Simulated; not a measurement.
Isomers of C3H7FOSi, relaxed with PBE0-D4/def2-TZVP; electronic energies, one conformer each and not always the lowest. Functionals use def2-TZVPP; CBS adds triple-zeta CCSD(T) − MP2 to the MP2 limit of def2-TZVPP and def2-QZVPP.

(1) Order them by energy at frozen-core CCSD(T)/CBS, lowest first. (Estimate.)
A. `FC1([SiH3])COC1`
B. `C[Si]1(F)CCO1`
C. `C/C([SiH3])=C(/O)F`

(2) How do MP2/CBS(def2), HF/CBS(def2), PBE0-D4, PBE-D4 place them (kcal/mol, against `C[Si]1(F)CCO1`)? (An estimate is asked.)

Answers

(1) B (0.0 kcal/mol), C (88.6 kcal/mol), A (114.2 kcal/mol).

(2) The calculation gave: 
```json
{"isomer": "`C/C([SiH3])=C(/O)F`", "MP2/CBS(def2)": "92.2", "HF/CBS(def2)": "87.2", "PBE0-D4": "83.9", "PBE-D4": "79.8"}
{"isomer": "`FC1([SiH3])COC1`", "MP2/CBS(def2)": "119.6", "HF/CBS(def2)": "113.2", "PBE0-D4": "110.1", "PBE-D4": "106.9"}
```

Wall times of runs on species here: PBE0-D4/def2-TZVP relaxation (3 runs), 12 to 20 s each. They ran on one NVIDIA H100 GPU, with 2 threads of AMD EPYC 7R13. Shared hosts and GPUs; development build.
